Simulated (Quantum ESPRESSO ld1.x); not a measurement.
Results of a calculation; reference values are marked as such.
The nobelium ion No2+, configuration [Hg] 5f14 6p5.5 7p0.5 (fractional occupations, a model configuration). Level of theory: Dirac Kohn-Sham, PW91, spin-unpolarised, spherical densities, point nucleus; open shells are shared between the two j in proportion to 2j + 1 (ld1.x of Quantum ESPRESSO 7.5).

Spin-orbit splittings of the eigenvalues, e(l+1/2) - e(l-1/2), with zeta = 2 splitting/(2l+1) and mean radii in bohr:

| shell | occ. | splitting (eV) | zeta (eV) | <r> j=l-1/2 | <r> j=l+1/2 |
|---|---|---|---|---|---|
| 2p | 6 | 6501 | 4334 | 0.03802 | 0.04974 |
| 3p | 6 | 1538 | 1026 | 0.1168 | 0.1377 |
| 3d | 10 | 290.0 | 116.0 | 0.1180 | 0.1240 |
| 4p | 6 | 421.4 | 280.9 | 0.2665 | 0.3060 |
| 4d | 10 | 73.69 | 29.47 | 0.2991 | 0.3103 |
| 4f | 14 | 20.71 | 5.917 | 0.2921 | 0.2974 |
| 5p | 6 | 111.0 | 73.97 | 0.5610 | 0.6440 |
| 5d | 10 | 16.22 | 6.486 | 0.7010 | 0.7291 |
| 5f | 14 | 2.364 | 0.6754 | 1.021 | 1.060 |
| 6p | 5.5 | 16.95 | 11.30 | 1.338 | 1.616 |
| 7p | 0.5 | 1.948 | 1.299 | 3.695 | 4.302 |

Cost: the run behind this needed 1.3 s (wall time) on one thread (processor not recorded).
